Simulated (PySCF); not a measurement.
## Computed properties of C₅H₇F, SMILES C[C@@H]1C=C[C@@H]1F

C₅H₇F, SMILES C[C@@H]1C=C[C@@H]1F. Geometry optimised at B3LYP-D3(BJ)/def2-SVP. The structure was generated by enumeration; whether it is a known compound was not checked. The values are those of a single conformer. All values are computed for the isolated molecule unless a solvent is named; none is compared with measurement here.

**Structure.** All 33 harmonic modes at B3LYP-D3(BJ)/def2-SVP (PySCF) are real, so it is a minimum. With heavy atoms numbered as in [CH3:1][C@@H:2]1[CH:3]=[CH:4][C@@H:5]1[F:6], the shortest bond between them is C3–C4 at 1.344 Å and the longest C2–C5 at 1.572 Å.

**Vibrations.** The strongest infrared lines (harmonic, unscaled, degenerate partners summed) lie at 3049 cm⁻¹ (51 km/mol, H 92 %), 1368 cm⁻¹ (46 km/mol, H 70 %, C 29 %), 1179 cm⁻¹ (46 km/mol, C 56 %, H 37 %). The softest mode is at 163 cm⁻¹ and the zero-point energy is 67.1 kcal/mol.

**Electronic structure.** PBE0/def2-TZVP (PySCF) places the frontier levels at -7.70 and -0.19 eV, a gap of 7.51 eV, and gives a dipole moment of 1.84 D and a mean polarisability of 57.1 bohr³. PBE/def2-TZVP (PySCF) at the same geometry gives -6.55 and -1.24 eV, so its gap is 2.20 eV narrower. An orbital gap is neither the optical nor the fundamental gap.

**Excitations.** TDDFT-CAM-B3LYP/def2-SVPD (PySCF) has S1 at 6.92 eV (179 nm, f = 0.141, bright); the most intense of the 10 singlets computed lies at 6.92 eV (f = 0.14). T1 (TDA) is at 4.23 eV. TDDFT-PBE/def2-SVPD (PySCF) puts S1 at 6.02 eV. No vertical singlet excitation falls in the visible range (under 3.1 eV).

**NMR.** GIAO shifts at PBE0/pcSseg-1 (PySCF) (non-relativistic, atoms alike by connectivity averaged): ¹³C from 19.8 to 159.3 ppm against TMS; ¹H from 1.5 to 7.0 ppm against TMS; ¹⁹F at -214.3 ppm against CFCl3.

**Solvation.** SMD-B3LYP/def2-SVP (PySCF) gives 0.0 kcal/mol in water, -3.8 kcal/mol in methanol, -3.9 kcal/mol in toluene (1 M in both phases, gas-phase geometry).
